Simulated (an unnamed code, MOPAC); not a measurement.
adamantane-like cage (HSn)3(but-3-enylSn)O6, neutral singlet in the gas phase. In the def2 sets core potentials replace the inner electrons of Sn.

Z-matrix (Å, degrees):
```
Sn
O 1 1.9989
Sn 2 1.9929 1 118.59
O 3 1.9940 2 104.86 1 54.90
O 3 1.9942 2 104.84 1 -54.97
Sn 5 1.9953 3 118.30 2 54.95
O 6 1.9901 5 104.67 3 -54.80
O 6 1.9947 7 104.88 1 -55.00
Sn 8 1.9949 6 118.21 7 54.60
O 9 1.9894 8 104.84 6 -54.61
H 3 1.7004 2 114.01 1 179.98
H 9 1.7005 10 114.44 1 -179.73
H 6 1.7005 7 114.38 1 179.79
C 1 2.1476 2 117.96 3 -179.24
H 14 1.1000 1 106.86 2 52.60
H 14 1.1007 15 108.08 1 114.59
C 14 1.5378 15 111.75 16 124.05
H 17 1.1021 14 110.03 15 61.75
H 17 1.1047 18 106.69 14 -118.28
C 17 1.5035 18 109.83 19 -118.64
C 20 1.3354 17 125.01 18 -5.78
H 21 1.0937 20 121.62 17 -179.47
H 21 1.0951 22 116.98 20 179.63
H 20 1.0980 21 119.17 22 -0.62
```
Charge 0, spin multiplicity 1.

All levels are single points at this geometry (B3LYP-D3(BJ)/def2-SVP); Pople sets use spherical d functions. Orbital energies aren't observables, and empty levels follow the basis.

AM1 in MOPAC gives HOMO (eV) = -8.75.

### Question
Estimate the HOMO (eV) from each of these levels: B3LYP-D3(BJ)/def2-SVP in the unnamed code; CAM-B3LYP-D3(BJ)/def2-SVP in the unnamed code; PBE-D3(BJ)/def2-SVP in the unnamed code; PM3 in MOPAC; PM6 in MOPAC; PM7 in MOPAC.

### Answer

```json
[
 {"level": "B3LYP-D3(BJ)/def2-SVP in the unnamed code", "HOMO (eV)": "-7.35"},
 {"level": "CAM-B3LYP-D3(BJ)/def2-SVP in the unnamed code", "HOMO (eV)": "-8.89"},
 {"level": "PBE-D3(BJ)/def2-SVP in the unnamed code", "HOMO (eV)": "-6.31"},
 {"level": "PM3 in MOPAC", "HOMO (eV)": "-10.25"},
 {"level": "PM6 in MOPAC", "HOMO (eV)": "-10.05"},
 {"level": "PM7 in MOPAC", "HOMO (eV)": "-9.63"}
]
```
